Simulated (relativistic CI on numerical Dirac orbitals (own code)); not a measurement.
Inner-shell lines of In29+

These numbers are calculated, not measured: Dirac-Coulomb-Breit CI, separate exchange-only KLI orbitals for each configuration, a model potential for QED, valence Slater integrals scaled by 0.85 (own radial code, finite nucleus).

Configurations in the expansion (outside the closed core 1s2 2p6 3s2 3p6): 2s2 3d2, 2s 3d2 4p. Levels of other configurations are missing.

The table holds the strongest lines. The upper levels have an inner-shell vacancy. Auger decay, open to those above the ionisation limit, is not computed, and radiative decays to configurations outside the model are missing too. Absolute energies can be off by a few tenths of a per cent, and at this charge the scaling can make term splittings too narrow, so close lines can change order. LS names give the leading component, which can be well under half, for lower levels too. Brackets number the levels in order of energy.

```csv
λ (Å),Upper,Lower,A (s⁻¹),gA (s⁻¹)
2.66148,2s 3d2 4p 5G°_4 [14],2s2 3d2 3F_3 [2],9.88e+12,8.89e+13
2.66144,2s 3d2 4p 3G°_5 [20],2s2 3d2 3F_4 [4],1.14e+13,1.26e+14
2.65948,2s 3d2 4p 3F°_3 [49],2s2 3d2 3P_2 [8],1.03e+13,7.18e+13
2.65932,2s 3d2 4p 3H°_5 [43],2s2 3d2 1G_4 [7],1.10e+13,1.21e+14
2.65204,2s 3d2 4p 3D°_2 [60],2s2 3d2 3P_1 [6],1.39e+13,6.96e+13
2.65197,2s 3d2 4p 5F°_4 [39],2s2 3d2 3F_3 [2],8.17e+12,7.35e+13
2.65179,2s 3d2 4p 3F°_3 [40],2s2 3d2 3F_3 [2],1.49e+13,1.04e+14
2.6517,2s 3d2 4p 3G°_5 [54],2s2 3d2 3F_4 [4],1.29e+13,1.42e+14
2.65141,2s 3d2 4p 3F°_4 [57],2s2 3d2 3F_4 [4],1.03e+13,9.23e+13
2.65111,2s 3d2 4p 3G°_5 [77],2s2 3d2 1G_4 [7],1.18e+13,1.30e+14
2.65096,2s 3d2 4p 3G°_3 [29],2s2 3d2 3F_2 [1],1.40e+13,9.78e+13
2.6508,2s 3d2 4p 3F°_2 [30],2s2 3d2 3F_2 [1],1.84e+13,9.19e+13
2.64995,2s 3d2 4p 3F°_4 [81],2s2 3d2 1G_4 [7],1.55e+13,1.39e+14
2.64938,2s 3d2 4p 3P°_2 [87],2s2 3d2 3P_2 [8],2.26e+13,1.13e+14
2.64856,2s 3d2 4p 1P°_1 [99],2s2 3d2 1S_0 [9],2.64e+13,7.93e+13
2.64794,2s 3d2 4p 1F°_3 [88],2s2 3d2 1G_4 [7],1.58e+13,1.10e+14
2.64713,2s 3d2 4p 3G°_5 [91],2s2 3d2 1G_4 [7],1.65e+13,1.81e+14
2.64706,2s 3d2 4p 3H°_5 [75],2s2 3d2 3F_4 [4],1.00e+13,1.10e+14
2.64604,2s 3d2 4p 1G°_4 [63],2s2 3d2 3F_3 [2],7.72e+12,6.95e+13
2.64602,2s 3d2 4p 3D°_3 [95],2s2 3d2 3P_2 [8],1.22e+13,8.51e+13
```

Time and hardware: the calculation behind this took 0.13 s (wall time) on one thread (processor not recorded).
